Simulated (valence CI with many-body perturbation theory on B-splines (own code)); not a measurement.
# Mt70+: fill in the table

Calculated by configuration interaction combined with many-body perturbation theory (CI+MBPT): three valence electrons over a frozen Dirac-Fock core [Kr], radial functions for each j: 7 s, 7 p, 8 d, 6 f, 4 g, 1 h, with the one-electron correlation potential Σ1 (screened to all orders), the two-electron term Σ2, the three-electron term Σ3, Breit, model QED; selected single and double excitations, second order for the rest, scaled by the run's own slope (own B-spline code, finite nucleus).

The last digits are not significant, and no measured levels were compared; by estimate large intervals hold to a few tenths of a per cent, small ones and those within an open d or f shell to about a per cent. Excitations out of the core, of the other parity, are not computed and may begin above about 240 eV (a cautious bound); beyond it only levels of the ground parity were kept, without lifetimes.

| Level | E (eV) |
| --- | --- |
| (4d3/2^3) J=3/2 | 0.00 |
| (4d3/2^2 4d5/2) J=5/2 [a] | ? |
| (4d3/2^2 4d5/2) J=3/2 | ? |
| (4d3/2^2 4d5/2) J=9/2 | 140.71 |
| (4d3/2^2 4d5/2) J=7/2 | 141.26 |
| (4d3/2^2 4d5/2) J=1/2 | ? |
| (4d3/2^2 4d5/2) J=5/2 [b] | 157.90 |
| (4d3/2 4d5/2^2) J=7/2 [a] | 273.47 |
| (4d3/2 4d5/2^2) J=9/2 | ? |
| (4d3/2 4d5/2^2) J=3/2 [a] | 280.08 |
| (4d3/2 4d5/2^2) J=5/2 [a] | 282.18 |
| (4d3/2 4d5/2^2) J=1/2 | ? |
| (4d3/2 4d5/2^2) J=11/2 | ? |
| (4d3/2 4d5/2^2) J=7/2 [b] | 289.07 |
| (4d3/2 4d5/2^2) J=5/2 [b] | 289.67 |
| (4d3/2 4d5/2^2) J=3/2 [b] | 303.34 |
| (4d5/2^3) J=9/2 | 417.03 |
| (4d5/2^3) J=3/2 | 425.73 |
| (4d5/2^3) J=5/2 | 432.26 |

Levels are named by their leading jj configuration (3d3/2^4 stands for four electrons in 3d with j = 3/2), which in mixed levels can hold well under half, so a name can repeat and another be missing. Letters in brackets count levels of one name in rising energy.

(1) The levels stand in rising order. What does the calculation give for the missing energies?

## Answers

(1) (4d3/2^2 4d5/2) J=5/2 [a] 133.86; (4d3/2^2 4d5/2) J=3/2 137.41; (4d3/2^2 4d5/2) J=1/2 141.27; (4d3/2 4d5/2^2) J=9/2 277.25; (4d3/2 4d5/2^2) J=1/2 282.23; (4d3/2 4d5/2^2) J=11/2 283.47.

Run time: the run behind this took 26 s (wall time) on one thread of Intel Xeon at 2.3 GHz. The host was shared with other jobs, which can slow a run.
